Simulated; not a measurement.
A made-up structure of C2H4NSi (charge -1), closed shell:

```csv
atom,x (Å),y (Å),z (Å)
C1,-0.0412,1.8106,-1.2634
C2,0.3161,0.9816,-0.4424
Si3,1.0270,-0.3669,0.7020
N4,-0.2529,-1.6473,0.6202
H5,2.4467,-0.3363,0.7107
H6,0.5550,0.3354,1.9818
H7,-0.0596,-2.3291,-0.1006
H8,-1.2030,-1.3199,0.4860
```

It is relaxed with PBE-D4/def2-SVPD and then PBE0-D4/def2-TZVPD. Atoms count as bonded within 1.22 times the sum of their covalent radii (H–H: 0.88 Å). The end point is not checked to be a true minimum.

Does its bonding change? (A judgement: the text doesn't fix the answer.)

By the calculation: No: no bond forms or breaks.

Where it ends: The first stage lowers the energy by 1.31 eV in 10 steps. It ends as C₂H₄NSi ([C][C][SiH2][NH2]), total charge -1:
C1  (0.049, 1.874, -1.403)
C2  (0.381, 1.061, -0.515)
Si3  (0.782, -0.158, 0.709)
N4  (-0.109, -1.682, 0.645)
H5  (2.216, -0.600, 0.656)
H6  (0.550, 0.317, 2.114)
H7  (0.028, -2.154, -0.242)
H8  (-1.108, -1.531, 0.730)
(Å)

Labels in which every atom is bracketed show which atoms are joined, not bond orders.

For scale, one of the runs: PBE0-D4/def2-TZVPD relaxation, 190 basis functions, launched by `dft run in.yaml --threads 2 --pin off --events-out ev --progress --plain --max-ram 4352MiB`. Hardware: 2 CPU threads of an AMD EPYC 9B45, shared host. Wall time about 12 s.
